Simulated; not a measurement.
Values are calculated unless marked as measured or tabulated.
All-electron atom: Np XLI in [Kr] 4d10 4f7 (the NIST ground configuration).

Code: a radial shooting solver on a logarithmic mesh with Libxc functionals. Model: Dirac Kohn-Sham, PBE, spin-unpolarised, spherical densities, point nucleus; open shells are shared between the two j in proportion to 2j + 1.

Energy parts (hartree):
total: -27959.6456
kinetic: 34713.2503
electron-nucleus: -69388.2336
Hartree: 7140.0101
exchange-correlation: -424.6724

Orbitals (lengths in bohr, moments of r in powers of bohr):
| orbital | occ. | eigenvalue (hartree) | <r^4> | <1/r> |
|---|---|---|---|---|
| 1s1/2 | 2 | -4428.874 | 1.843e-07 | 125.6 |
| 2s1/2 | 2 | -877.1763 | 0.00002486 | 31.80 |
| 2p1/2 | 2 | -847.9865 | 0.00001420 | 31.66 |
| 2p3/2 | 4 | -699.3546 | 0.00002730 | 23.08 |
| 3s1/2 | 2 | -264.2222 | 0.0008700 | 11.59 |
| 3p1/2 | 2 | -251.0937 | 0.0007362 | 11.47 |
| 3p3/2 | 4 | -216.4548 | 0.001176 | 9.208 |
| 3d3/2 | 4 | -195.9972 | 0.0007383 | 9.101 |
| 3d5/2 | 6 | -189.0012 | 0.0008430 | 8.651 |
| 4s1/2 | 2 | -105.7551 | 0.01532 | 5.164 |
| 4p1/2 | 2 | -99.83130 | 0.01520 | 5.061 |
| 4p3/2 | 4 | -89.82109 | 0.02219 | 4.293 |
| 4d3/2 | 4 | -80.54093 | 0.02124 | 4.148 |
| 4d5/2 | 6 | -78.60359 | 0.02343 | 3.995 |
| 4f5/2 | 3 | -66.86165 | 0.01865 | 3.792 |
| 4f7/2 | 4 | -66.29943 | 0.01946 | 3.736 |

The highest occupied level is 4f7/2 at -1804.1 eV. For comparison, the ionisation energy in NIST's Atomic Spectra Database is 1820 eV (theoretical). In exact Kohn-Sham theory the highest level is minus the ionisation energy; the functional's error, spin-orbit coupling or QED terms that a run lacks, the filling of open shells and the uncertainty of a tabulated value can all part the two. Summed over all electrons, <r^2> = 3.352 bohr^2, which gives a Langevin (diamagnetic) susceptibility term of -2.65 x 10^-6 cm^3/mol.

Beside tabulated values, note that spin-unpolarised runs miss the spin-polarisation part of the exchange energy of open shells.

Timing: the calculation behind this took 0.17 s on one thread (processor not recorded).
